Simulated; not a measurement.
Molecular dynamics of GeH6C24

input.yaml

```yaml
crystal:
  lattice:
    - [7.573114, 0.0, 0.0]
    - [2.524371, 4.372339, 0.0]
    - [0.0, 0.0, 14.676426]
  atoms:
    - { symbol: H, position: [0.1111111, 0.1666667, 0.0681365] }
    - { symbol: H, position: [0.4444444, 0.1666667, 0.0681365] }
    - { symbol: H, position: [0.7777778, 0.1666667, 0.0681365] }
    - { symbol: H, position: [0.1111111, 0.6666667, 0.0681365] }
    - { symbol: H, position: [0.4444444, 0.6666667, 0.0681365] }
    - { symbol: H, position: [0.7777778, 0.6666667, 0.0681365] }
    - { symbol: C, position: [0.1111111, 0.1666667, 0.1430866] }
    - { symbol: C, position: [0.4444444, 0.1666667, 0.1430866] }
    - { symbol: C, position: [0.7777778, 0.1666667, 0.1430866] }
    - { symbol: C, position: [0.1111111, 0.6666667, 0.1430866] }
    - { symbol: C, position: [0.4444444, 0.6666667, 0.1430866] }
    - { symbol: C, position: [0.7777778, 0.6666667, 0.1430866] }
    - { symbol: C, position: [-0.1111111, 0.3333333, 0.1781963] }
    - { symbol: C, position: [0.2222222, 0.3333333, 0.1781963] }
    - { symbol: C, position: [0.5555556, 0.3333333, 0.1781963] }
    - { symbol: C, position: [-0.1111111, 0.8333333, 0.1781963] }
    - { symbol: C, position: [0.2222222, 0.8333333, 0.1781963] }
    - { symbol: C, position: [0.5555556, 0.8333333, 0.1781963] }
    - { symbol: C, position: [-0.1121541, 0.33432395, 0.27903812] }
    - { symbol: C, position: [0.21899153, 0.33526601, 0.29068542] }
    - { symbol: C, position: [0.55459821, 0.33517835, 0.29152883] }
    - { symbol: C, position: [-0.1126963, 0.83495369, 0.29102117] }
    - { symbol: C, position: [0.21987833, 0.83635485, 0.2946231] }
    - { symbol: C, position: [0.55552324, 0.83296397, 0.29059995] }
    - { symbol: C, position: [-0.00626221, 0.01182635, 0.32044465] }
    - { symbol: C, position: [0.33187284, 0.00141329, 0.30785369] }
    - { symbol: C, position: [0.66511809, 0.00156816, 0.30856543] }
    - { symbol: C, position: [-0.00591978, 0.49783774, 0.32004379] }
    - { symbol: C, position: [0.33017994, 0.50298029, 0.30881925] }
    - { symbol: C, position: [0.67206286, 0.49654502, 0.32039827] }
    - { symbol: Ge, position: [-0.11338223, 0.33499363, 0.43275309] }
basis:
  ecutwfc: 420.0
kpoints:
  mp_grid: { grid: [2, 2, 1] }
hamiltonian:
  xc: pbe
  pseudopotentials: { kind: paw, paw: { folder: soft_1 } }
scf:
  occupations: { method: fermi_dirac, width: 0.02 }
  lower_state_search: "off"
md:
  timestep: 0.5
  n_steps: 100
  ensemble: nve
  temperature: 1000.0
  initial_velocities: maxwell_boltzmann
  seed: 61745
  constraints:
    - { sites: [0, 1, 2, 3, 4, 5, 6, 7, 8, 9, 10, 11, 12, 13, 14, 15, 16, 17] }
```

Command:

```bash
$ dft run input.yaml --threads 1 --pin off --max-ram 3072MiB --backend cpu --events-out ev --progress --plain --runs-dir out
```

It starts from a relaxed structure.

Output, in part (one step line in 2):

```
md step     0: t =     0.00 fs  T =  1000.0 K  F+E_penalty+E_count = -10401.61144455 eV  E_kin = 1.680380 eV  conserved = -10399.93106456 eV  (17 SCF iters)
md step     2: t =     1.00 fs  T =   975.2 K  F+E_penalty+E_count = -10401.56967049 eV  E_kin = 1.638700 eV  conserved = -10399.93097061 eV  (11 SCF iters)
md step     4: t =     2.00 fs  T =   904.6 K  F+E_penalty+E_count = -10401.45082043 eV  E_kin = 1.520154 eV  conserved = -10399.93066647 eV  (10 SCF iters)
md step     6: t =     3.00 fs  T =   800.0 K  F+E_penalty+E_count = -10401.27443109 eV  E_kin = 1.344231 eV  conserved = -10399.93019998 eV  (4 SCF iters)
md step     8: t =     4.00 fs  T =   678.7 K  F+E_penalty+E_count = -10401.07014137 eV  E_kin = 1.140484 eV  conserved = -10399.92965721 eV  (3 SCF iters)
md step    10: t =     5.00 fs  T =   561.2 K  F+E_penalty+E_count = -10400.87217432 eV  E_kin = 0.943021 eV  conserved = -10399.92915352 eV  (10 SCF iters)
md step    12: t =     6.00 fs  T =   466.2 K  F+E_penalty+E_count = -10400.71214662 eV  E_kin = 0.783343 eV  conserved = -10399.92880404 eV  (5 SCF iters)
md step    14: t =     7.00 fs  T =   406.7 K  F+E_penalty+E_count = -10400.61204122 eV  E_kin = 0.683358 eV  conserved = -10399.92868370 eV  (3 SCF iters)
md step    16: t =     8.00 fs  T =   387.2 K  F+E_penalty+E_count = -10400.57949164 eV  E_kin = 0.650685 eV  conserved = -10399.92880655 eV  (3 SCF iters)
md step    18: t =     9.00 fs  T =   403.3 K  F+E_penalty+E_count = -10400.60686297 eV  E_kin = 0.677741 eV  conserved = -10399.92912196 eV  (2 SCF iters)
md step    20: t =    10.00 fs  T =   443.3 K  F+E_penalty+E_count = -10400.67443124 eV  E_kin = 0.744901 eV  conserved = -10399.92953023 eV  (9 SCF iters)
md step    22: t =    11.00 fs  T =   491.9 K  F+E_penalty+E_count = -10400.75646369 eV  E_kin = 0.826543 eV  conserved = -10399.92992109 eV  (3 SCF iters)
md step    24: t =    12.00 fs  T =   534.3 K  F+E_penalty+E_count = -10400.82805432 eV  E_kin = 0.897848 eV  conserved = -10399.93020629 eV  (3 SCF iters)
md step    26: t =    13.00 fs  T =   559.6 K  F+E_penalty+E_count = -10400.87068839 eV  E_kin = 0.940350 eV  conserved = -10399.93033802 eV  (3 SCF iters)
md step    28: t =    14.00 fs  T =   562.4 K  F+E_penalty+E_count = -10400.87538998 eV  E_kin = 0.945082 eV  conserved = -10399.93030774 eV  (3 SCF iters)
md step    30: t =    15.00 fs  T =   543.4 K  F+E_penalty+E_count = -10400.84326017 eV  E_kin = 0.913115 eV  conserved = -10399.93014527 eV  (9 SCF iters)
md step    32: t =    16.00 fs  T =   508.2 K  F+E_penalty+E_count = -10400.78384990 eV  E_kin = 0.853949 eV  conserved = -10399.92990057 eV  (3 SCF iters)
md step    34: t =    17.00 fs  T =   465.6 K  F+E_penalty+E_count = -10400.71209919 eV  E_kin = 0.782468 eV  conserved = -10399.92963134 eV  (3 SCF iters)
md step    36: t =    18.00 fs  T =   425.6 K  F+E_penalty+E_count = -10400.64464703 eV  E_kin = 0.715253 eV  conserved = -10399.92939425 eV  (2 SCF iters)
md step    38: t =    19.00 fs  T =   396.9 K  F+E_penalty+E_count = -10400.59624806 eV  E_kin = 0.667013 eV  conserved = -10399.92923489 eV  (3 SCF iters)
md step    40: t =    20.00 fs  T =   385.5 K  F+E_penalty+E_count = -10400.57690068 eV  E_kin = 0.647721 eV  conserved = -10399.92917948 eV  (9 SCF iters)
md step    42: t =    21.00 fs  T =   393.3 K  F+E_penalty+E_count = -10400.59012790 eV  E_kin = 0.660896 eV  conserved = -10399.92923181 eV  (3 SCF iters)
md step    44: t =    22.00 fs  T =   418.5 K  F+E_penalty+E_count = -10400.63266071 eV  E_kin = 0.703287 eV  conserved = -10399.92937419 eV  (3 SCF iters)
md step    46: t =    23.00 fs  T =   455.8 K  F+E_penalty+E_count = -10400.69552897 eV  E_kin = 0.765957 eV  conserved = -10399.92957174 eV  (2 SCF iters)
md step    48: t =    24.00 fs  T =   497.8 K  F+E_penalty+E_count = -10400.76627635 eV  E_kin = 0.836497 eV  conserved = -10399.92977978 eV  (4 SCF iters)
md step    50: t =    25.00 fs  T =   536.7 K  F+E_penalty+E_count = -10400.83176096 eV  E_kin = 0.901807 eV  conserved = -10399.92995441 eV  (10 SCF iters)
md step    52: t =    26.00 fs  T =   565.8 K  F+E_penalty+E_count = -10400.88087905 eV  E_kin = 0.950815 eV  conserved = -10399.93006371 eV  (3 SCF iters)
md step    54: t =    27.00 fs  T =   581.1 K  F+E_penalty+E_count = -10400.90661247 eV  E_kin = 0.976521 eV  conserved = -10399.93009189 eV  (3 SCF iters)
md step    56: t =    28.00 fs  T =   581.4 K  F+E_penalty+E_count = -10400.90702776 eV  E_kin = 0.976986 eV  conserved = -10399.93004154 eV  (2 SCF iters)
md step    58: t =    29.00 fs  T =   568.4 K  F+E_penalty+E_count = -10400.88513667 eV  E_kin = 0.955206 eV  conserved = -10399.92993115 eV  (3 SCF iters)
md step    60: t =    30.00 fs  T =   546.3 K  F+E_penalty+E_count = -10400.84777762 eV  E_kin = 0.917989 eV  conserved = -10399.92978911 eV  (10 SCF iters)
md step    62: t =    31.00 fs  T =   520.2 K  F+E_penalty+E_count = -10400.80384119 eV  E_kin = 0.874193 eV  conserved = -10399.92964827 eV  (3 SCF iters)
md step    64: t =    32.00 fs  T =   495.5 K  F+E_penalty+E_count = -10400.76224586 eV  E_kin = 0.832710 eV  conserved = -10399.92953569 eV  (2 SCF iters)
md step    66: t =    33.00 fs  T =   476.5 K  F+E_penalty+E_count = -10400.73009937 eV  E_kin = 0.800627 eV  conserved = -10399.92947208 eV  (4 SCF iters)
md step    68: t =    34.00 fs  T =   465.3 K  F+E_penalty+E_count = -10400.71142211 eV  E_kin = 0.781956 eV  conserved = -10399.92946563 eV  (3 SCF iters)
md step    70: t =    35.00 fs  T =   462.5 K  F+E_penalty+E_count = -10400.70662681 eV  E_kin = 0.777115 eV  conserved = -10399.92951225 eV  (11 SCF iters)
md step    72: t =    36.00 fs  T =   466.0 K  F+E_penalty+E_count = -10400.71273344 eV  E_kin = 0.783134 eV  conserved = -10399.92959923 eV  (3 SCF iters)
md step    74: t =    37.00 fs  T =   472.8 K  F+E_penalty+E_count = -10400.72417589 eV  E_kin = 0.794468 eV  conserved = -10399.92970805 eV  (3 SCF iters)
md step    76: t =    38.00 fs  T =   478.6 K  F+E_penalty+E_count = -10400.73402175 eV  E_kin = 0.804206 eV  conserved = -10399.92981526 eV  (2 SCF iters)
md step    78: t =    39.00 fs  T =   479.4 K  F+E_penalty+E_count = -10400.73542884 eV  E_kin = 0.805532 eV  conserved = -10399.92989725 eV  (3 SCF iters)
md step    80: t =    40.00 fs  T =   472.0 K  F+E_penalty+E_count = -10400.72314390 eV  E_kin = 0.793209 eV  conserved = -10399.92993472 eV  (10 SCF iters)
md step    82: t =    41.00 fs  T =   455.2 K  F+E_penalty+E_count = -10400.69481226 eV  E_kin = 0.764898 eV  conserved = -10399.92991422 eV  (3 SCF iters)
md step    84: t =    42.00 fs  T =   429.7 K  F+E_penalty+E_count = -10400.65182304 eV  E_kin = 0.721989 eV  conserved = -10399.92983368 eV  (3 SCF iters)
md step    86: t =    43.00 fs  T =   398.5 K  F+E_penalty+E_count = -10400.59941302 eV  E_kin = 0.669708 eV  conserved = -10399.92970501 eV  (3 SCF iters)
md step    88: t =    44.00 fs  T =   366.8 K  F+E_penalty+E_count = -10400.54584546 eV  E_kin = 0.616291 eV  conserved = -10399.92955431 eV  (3 SCF iters)
md step    90: t =    45.00 fs  T =   340.0 K  F+E_penalty+E_count = -10400.50069658 eV  E_kin = 0.571278 eV  conserved = -10399.92941835 eV  (9 SCF iters)
md step    92: t =    46.00 fs  T =   323.3 K  F+E_penalty+E_count = -10400.47257960 eV  E_kin = 0.543246 eV  conserved = -10399.92933357 eV  (3 SCF iters)
md step    94: t =    47.00 fs  T =   319.9 K  F+E_penalty+E_count = -10400.46690876 eV  E_kin = 0.537585 eV  conserved = -10399.92932337 eV  (3 SCF iters)
md step    96: t =    48.00 fs  T =   330.3 K  F+E_penalty+E_count = -10400.48441438 eV  E_kin = 0.555024 eV  conserved = -10399.92939087 eV  (3 SCF iters)
md step    98: t =    49.00 fs  T =   351.9 K  F+E_penalty+E_count = -10400.52092542 eV  E_kin = 0.591408 eV  conserved = -10399.92951792 eV  (2 SCF iters)
md step   100: t =    50.00 fs  T =   380.2 K  F+E_penalty+E_count = -10400.56848073 eV  E_kin = 0.638808 eV  conserved = -10399.92967293 eV  (10 SCF iters)
```

All steps were run. The conserved energy stayed within 0.077 meV per atom of its start (net change 0.045 meV per atom), so the integration is sound. A run of 0.05 ps of so small a system gives no equilibrium averages. Limits of this set-up: coarse k mesh, thin slab, slab without dipole correction.

Mean squared displacements from the first frame to the last: H 0.00 Å², C 0.01 Å², Ge 0.08 Å².

Last frame:

```xyz
31
Lattice="7.5731 0.0000 0.0000 2.5244 4.3723 0.0000 0.0000 0.0000 14.6764" Properties=species:S:1:pos:R:3
H 1.262 0.729 1.000
H 3.787 0.729 1.000
H 6.311 0.729 1.000
H 2.524 2.915 1.000
H 5.049 2.915 1.000
H 7.573 2.915 1.000
C 1.262 0.729 2.100
C 3.787 0.729 2.100
C 6.311 0.729 2.100
C 2.524 2.915 2.100
C 5.049 2.915 2.100
C 7.573 2.915 2.100
C 0.000 1.457 2.615
C 2.524 1.457 2.615
C 5.049 1.457 2.615
C 1.262 3.644 2.615
C 3.787 3.644 2.615
C 6.311 3.644 2.615
C -0.018 1.505 4.187
C 2.553 1.457 4.362
C 5.085 1.531 4.325
C 1.295 3.654 4.446
C 3.781 3.631 4.452
C 6.363 3.724 4.290
C 0.013 0.110 4.812
C 2.513 -0.030 4.584
C 5.119 0.081 4.578
C 1.235 2.228 4.828
C 3.784 2.215 4.437
C 6.385 2.260 4.713
Ge 0.021 1.627 6.579
```

Run time: 11 min on 1 thread of Arm Neoverse V1, with other jobs on the host, peak memory 0.79 GiB.
